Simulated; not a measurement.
Consider the cleavage of the B–B bond: `BB(C)Cl` + `N=CCl` → `B/N=C\Cl` + `CBCl`.

Gas-phase electronic energies from the program, PBE0-D4/def2-TZVP geometries. CCSD(T)/CBS is the MP2 limit (def2-TZVPP, def2-QZVPP) plus CCSD(T) − MP2 in def2-TZVPP, frozen cores. This one scheme is used for every species. DFT in def2-TZVPP. B3LYP here is the variant with VWN-RPA as its local correlation; programs differ in this. HSE06 is defined as in plane-wave codes. One conformer a species, not always the lowest.

```
             level  ΔE (kcal/mol)  difference from CCSD(T)/CBS
       LDA (SPW92)          -37.5                         -6.2
            PBE-D4          -34.1                         -2.8
         revPBE-D4          -32.9                         -1.6
           BLYP-D4          -35.3                         -4.0
         r2SCAN-D4          -33.9                         -2.6
            B97M-V          -32.0                         -0.7
           PBE0-D4          -32.7                         -1.4
        r2SCANh-D4          -33.6                         -2.3
        r2SCAN0-D4          -33.1                         -1.8
          HSE06-D4          -32.9                         -1.6
      CAM-B3LYP-D4          -34.2                         -2.9
           ωB97X-V          -31.0                          0.3
           ωB97M-V          -32.5                         -1.2
            B2PLYP          -34.1                         -2.8
               PBE          -34.3                         -3.0
            revPBE          -33.3                         -2.0
              BLYP          -35.8                         -4.5
            r2SCAN          -34.0                         -2.7
              PBE0          -33.0                         -1.7
             B3LYP          -34.8                         -3.5
           r2SCANh          -33.7                         -2.4
           r2SCAN0          -33.2                         -1.9
             HSE06          -33.1                         -1.8
             BHLYP          -33.4                         -2.1
         CAM-B3LYP          -34.5                         -3.2
           LC-ωPBE          -31.7                         -0.4
RPA@PBE/def2-TZVPP          -30.5                          0.8
       HF/def2-SVP          -33.0                         -1.7
      MP2/def2-SVP          -36.8                         -5.5
     CCSD/def2-SVP          -34.5                         -3.2
  CCSD(T)/def2-SVP          -35.3                         -4.0
    MP2/def2-TZVPP          -33.3                         -2.0
SCS-MP2/def2-TZVPP          -32.4                         -1.1
   CCSD/def2-TZVPP          -30.9                          0.4
CCSD(T)/def2-TZVPP          -31.6                         -0.3
     HF/def2-QZVPP          -30.2                          1.1
    MP2/def2-QZVPP          -33.1                         -1.8
      HF/CBS(def2)          -30.2                          1.1
     MP2/CBS(def2)          -33.0                         -1.7
    CCSD/CBS(def2)          -30.7                          0.6
       CCSD(T)/CBS          -31.3                            0
```

Largest T1 diagnostic among the species: 0.014.

In def2-TZVPP, CCSD(T) changes the Hartree–Fock value by −1.3 kcal/mol (the triples alone add −0.6 kcal/mol) and MP2 changes it by −3.1 kcal/mol. From BLYP to BHLYP (50 % exact exchange), in def2-TZVPP and without D4, ΔE moves by +2.4 kcal/mol. At CCSD(T), def2-SVP lies −4.0 kcal/mol from the extrapolated value and def2-TZVPP −0.3 kcal/mol.

CCSD(T)/CBS has its own doubt, a few kJ/mol and more with outer-core shells, so smaller differences from it don't rank the levels.

Wall times of runs on species here (5 to 9 atoms): BLYP-D4/def2-TZVPP single point (4 runs), 1 to 2.8 s each; LC-wPBE/def2-TZVPP single point (3 runs), 1.2 to 3 s each; B3LYP-D4/def2-TZVPP single point (4 runs), 1.6 to 5.5 s each; r2SCANh-D4/def2-TZVPP single point (4 runs), 2.3 to 6 s each; wB97M-V/def2-TZVPP single point (4 runs), 4.7 to 13 s each; PBE0-D4/def2-TZVP vibrational analysis (4 runs), 28 s to 2.2 min each. They ran on 2 threads of Arm Neoverse V1 or Intel Xeon Platinum 8559C (where recorded). Some hosts were shared, so the times are rough. The program was a development build.
